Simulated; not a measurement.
Two isomers of C2H6AlClO: A = `[CH3][Al]([OH])[CH2]Cl`, B = `[AlH2][O]CCCl`.

Program: an electronic-structure code. Geometries: PBE0-D4/def2-TZVP. ΔE: electronic, gas phase. CCSD(T)/CBS adds triple-zeta CCSD(T) − MP2 to the extrapolated MP2 energy (def2 sets, frozen cores). DFT in def2-TZVPP. B3LYP here is the variant with VWN-RPA as its local correlation; programs differ in this. Each species was taken in one conformer, which may not be the lowest. Close contacts that the SMILES don't draw, and that count in the energies: Cl···Al 2.60 Å in `[CH3][Al]([OH])[CH2]Cl`.

**Question.** Which isomer does CCSD(T)/CBS put lower? Give the gap. (Best estimate.)

**Answer.** The calculation gave: A, by 130.8 kJ/mol.

**Question.** Give E(B) − E(A) in kJ/mol with ωB97M-V, B3LYP, HF/def2-TZVPP, CCSD(T)/def2-TZVPP, B3LYP-D4, B2PLYP, MP2/def2-TZVPP. (Best estimate.)

**Answer.** Computed: ωB97M-V 130.5, B3LYP 122.8, HF/def2-TZVPP 99.1, CCSD(T)/def2-TZVPP 126.1, B3LYP-D4 123.7, B2PLYP 125.9, MP2/def2-TZVPP 133.7. None reverses the order clearly.

Largest T1 diagnostic: 0.011.

In def2-TZVPP, CCSD(T) changes the Hartree–Fock value by +27.0 kJ/mol (the triples alone add +3.2 kJ/mol) and MP2 changes it by +34.5 kJ/mol.

Wall times of runs on species here (11 atoms): PBE0-D4/def2-TZVPP single point (2 runs), 2.2 to 4.4 s each; PBE0-D4/def2-TZVP vibrational analysis, 3.1 min. They ran on 4 threads of Arm Neoverse V1 or Intel Xeon Platinum 8488C. The hosts were shared with other jobs. The program was a development build.
